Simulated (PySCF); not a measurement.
Species: C16H8O2S2 with the pieces (SMILES) O=C1C(=C2Sc3ccccc3C2=O)Sc2ccccc21, charge 0, multiplicity 1, gas phase. Level: ωB97X-D3(BJ)/def2-SVP // PBE0-D3(BJ)/def2-SVP (PySCF).  1 Ha = 27.2114 eV.

```tsv
state (all at the geometry of the parent)	total energy (Ha)
parent, N electrons	-1560.90433
N − 1 electrons	-1560.61590
N + 1 electrons	-1560.96453
```

The lowest singlet excitation (Tamm–Dancoff, same level and geometry) is 3.19 eV; the HOMO lies at -8.17 eV against the vacuum level. Excitations are Tamm–Dancoff values on a coarser integration grid. The basis has no diffuse functions, so Rydberg states are missing or too high.

Question: Work out the vertical ionisation energy, the vertical electron affinity and the fundamental gap. How much is the lowest singlet exciton bound, and how far is −ε(HOMO) from the ionisation energy?

Answer: IE = E(N − 1) − E(N) = 0.28843 Ha = 7.85 eV. EA = E(N) − E(N + 1) = 0.06020 Ha = 1.64 eV. Both are measured against an electron at rest far away. Fundamental gap IE − EA = 6.21 eV. The basis has no diffuse functions, which puts the anion too high, so the affinity is too small and the gap too large. Exciton binding = fundamental gap − S1 = 6.21 − 3.19 = 3.02 eV for the lone molecule; screening in a film lowers it. IE − (−ε(HOMO)) = 7.85 − 8.17 = -0.32 eV, which is zero for the exact functional.
